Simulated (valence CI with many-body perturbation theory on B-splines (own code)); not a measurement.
The numbers below are computed, except where a source is named.
# Bk LXXXII: what each term of the Hamiltonian does

Level of theory: configuration interaction combined with many-body perturbation theory (CI+MBPT): six valence electrons over a frozen Dirac-Fock core [Ne], radial functions for each j: 9 s, 9 p, 8 d, 6 f, 3 g, 1 h, with the one-electron correlation potential Σ1 (screened to all orders), the two-electron term Σ2, the three-electron term Σ3, Breit, model QED; selected single and double excitations, second order for the rest, scaled by the run's own slope (own B-spline code, finite nucleus).

No measured spectrum was set against this ion. As an estimate, large intervals hold to a few tenths of a per cent, small ones and those within an open d or f shell to about a per cent. Among the levels kept, up to 1400 cm⁻¹ of a level comes from second order outside the variational space, and about a tenth of that is noise between levels of different J, which matters for small intervals.

Each rung adds one term. CI alone is the Dirac-Coulomb CI over the frozen core; QED comes last and gives the full result, which names the levels. Energies are above (3s^2 3p1/2^2 3p3/2^2) J=2 on the same rung, in × 10³ cm⁻¹.

Levels are named by their leading jj configuration (3d3/2^4 stands for four electrons in 3d with j = 3/2), which in mixed levels can hold well under half, so a name can repeat and another be missing.

```tsv
Level	CI alone	+ Σ1	+ Σ2	+ Σ3	+ Breit	Full
(3s^2 3p1/2^2 3p3/2^2) J=0	217.84	217.84	217.75	217.29	228.37	228.23
(3s^2 3p1/2^2 3p3/2 3d3/2) J=2	2738.0	2735.2	2731.7	2728.8	2725.2	2699.7
(3s^2 3p1/2^2 3p3/2 3d3/2) J=3	2850.3	2847.6	2844.1	2840.8	2827.2	2801.8
(3s^2 3p1/2^2 3p3/2 3d3/2) J=1	2841.1	2838.4	2834.6	2831.4	2830.5	2804.9
(3s^2 3p1/2^2 3p3/2 3d3/2) J=0	2831.2	2828.4	2825.4	2822.5	2833.4	2807.8
(3s^2 3p1/2^2 3p3/2 3d5/2) J=4	5082.3	5082.1	5079.3	5075.9	5015.6	4995.5
(3s^2 3p1/2^2 3p3/2 3d5/2) J=2	5179.8	5179.6	5175.2	5171.2	5119.5	5099.3
(3s^2 3p1/2^2 3p3/2 3d5/2) J=3	5382.8	5382.5	5376.3	5370.9	5314.4	5294.2
(3s^2 3p1/2^2 3p3/2 3d5/2) J=1	5504.8	5504.6	5499.3	5493.5	5452.2	5432.0
(3s^2 3p1/2^2 3d3/2^2) J=2	5594.4	5589.0	5582.0	5575.8	5569.2	5518.2
(3s^2 3p1/2^2 3d3/2^2) J=0	5870.8	5865.4	5859.0	5852.1	5866.0	5815.1
(3s^2 3p1/2^2 3d3/2 3d5/2) J=3	8003.3	8000.3	7992.1	7984.8	7926.8	7881.1
(3s^2 3p1/2^2 3d3/2 3d5/2) J=2	8124.0	8121.0	8112.7	8105.2	8050.6	8004.8
(3s^2 3p1/2^2 3d3/2 3d5/2) J=4	8187.5	8184.5	8176.6	8168.6	8093.3	8047.6
(3s^2 3p1/2^2 3d3/2 3d5/2) J=1	8175.1	8172.1	8163.6	8156.0	8119.5	8073.7
(3s^2 3p1/2^2 3d5/2^2) J=4	10510	10510	10500	10492	10378	10338
(3s^2 3p1/2^2 3d5/2^2) J=2	10609	10608	10599	10590	10494	10453
(3s^2 3p1/2^2 3d5/2^2) J=0	10880	10880	10872	10863	10789	10749
(3s^2 3p1/2 3p3/2^3) J=1	10942	10946	10950	10949	10834	10838
```

(1) How does the ionisation energy move along the ladder, and which term matters most?

Answers

(1) CI alone 11393, + Σ1 11394, + Σ2 11394, + Σ3 11393, + Breit 11381, + QED 11378 eV. The largest step is Breit, -12 eV. NIST lists 11380 ± 160 eV (theoretical).

Run time: the run behind this took 7.6 min of wall time on one thread of Intel Xeon at 2.3 GHz. The host was shared, so the time is rough.
